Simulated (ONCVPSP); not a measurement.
**Building the ONCV potential for Pd (Z = 46) (PBEsol, scalar-relativistic).**

ONCVPSP 4.0.1 input, shortened (lines: element, Z, core and valence counts, functional; n l f; lmax; l rc ep ncon nbas qcut; lloc lpopt rc5 dvloc0; l nproj debl; icmod fcfact rcfact), PBEsol, scalar-relativistic:

```
  Pd 46.00    6    3  -116133      upf
    1    0    2.00
    2    0    2.00
    2    1    6.00
    3    0    2.00
    3    1    6.00
    3    2   10.00
    4    0    2.00
    4    1    6.00
    4    2   10.00
    2
    0    0.95    0.00    4    7    6.50
    1    0.95    0.00    5    9    7.90
    2    1.90    0.00    4    8    6.80
    4    1    0.60    6.00
    0    1    1.60
    1    1    3.60
    2    2    3.40
    1    0.75    0.00
```

Question: Does the generator finish with these settings?

Answer: Yes, a potential is produced and its reference levels are reproduced.

Question: Estimate the cutoffs (Ha) at which the residual kinetic energy of the hardest occupied pseudo-wave falls to 1 and 0.1 mHa per electron.

Answer: 121 Ha and 205 Ha.

Question: Does the potential have ghost states?

Answer: Ghosts flagged at negative energy: s at -247.1 eV; GHOST(+) flagged for d at 445.2 eV. A true bound ghost makes a file unfit for plane-wave use.

Its largest configuration-test error is +11 meV (4s2 4p6 4d8). 2 of 4 tests not solved or not reliable.

Run time: the ONCVPSP run behind this took 3.6 s (wall time) on one thread (processor not recorded).
